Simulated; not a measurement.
Reactions of BClFH$_{3}$OSi, SMILES `B[Si](O)(F)Cl`.

Gas-phase electronic energies from the program, PBE0-D4/def2-TZVP geometries. CCSD(T)/CBS adds triple-zeta CCSD(T) − MP2 to the extrapolated MP2 energy (def2 sets, frozen cores). This one scheme is used for every species. Double bonds are as drawn, so ΔE can hold a change between cis and trans. Elements past krypton have def2 core potentials. For Ge, Se, Te outer-core shells are correlated without core-valence functions, which leaves a few kJ/mol of doubt a bond. Scalar relativity is left out up to krypton. One conformer a species, not always the lowest. Close contacts that the SMILES don't draw, and that count in the energies: Cl···B 2.33 Å in `B[Si](O)([SiH3])Cl`.

**Question.** Order these by ΔE at CCSD(T)/CBS, lowest first. (Best estimate.)
A. `B[Si](O)(F)Cl` + `[SiH3][O][GeH2][SiH3]` → `O[Si](F)(Cl)O[SiH3]` + `[BH2][GeH2][SiH3]`
B. `B[Si](O)(F)Cl` + CH₄ → `C[Si](O)(F)Cl` + BH₃
C. `B[Si](O)(F)Cl` + `C[O][Ge]([F])([F])[SeH]` → `B[Si](O)(F)F` + `C[O][Ge]([F])([Cl])[SeH]`
D. `B[Si](O)(F)Cl` + `[OH][AlH][SH]` → `B[SiH](F)Cl` + `[OH][Al]([OH])[SH]`
E. `B[Si](O)(F)Cl` + `[SiH3]/C=C/C[SiH3]` → `B[Si](O)([SiH3])Cl` + `FC/C=C/[SiH3]`
F. `B[Si](O)(F)Cl` + `C=C([SiH3])C[SiH3]` → `BC(=C)C[SiH3]` + `O[Si](F)([SiH3])Cl`
G. `B[Si](O)(F)Cl` + `FC#C[TeH]` → `BC#CF` + `O[Si](F)(Cl)[TeH]`

**Answer.** G (-37.9 kcal/mol), A (-28.5 kcal/mol), C (-13.9 kcal/mol), F (-10.5 kcal/mol), B (-6.6 kcal/mol), D (-3.6 kcal/mol), E (+60.9 kcal/mol).

Largest T1 diagnostic: 0.014, for `BC#CF`.

Wall-clock times of runs on species here (4 to 15 atoms): PBE0-D4/def2-TZVP relaxation (22 runs), 0.85 s to 3.1 min each on 2 to 4 threads, plus one NVIDIA H100 GPU for 3 of the runs; PBE0-D4/def2-TZVP vibrational analysis (15 runs), 1.7 s to 4.7 min each on 2 to 4 threads. They ran on various AMD EPYC, Arm Neoverse and Intel Xeon processors (where recorded). Some hosts and some GPUs were shared with other jobs. The program was a development build.
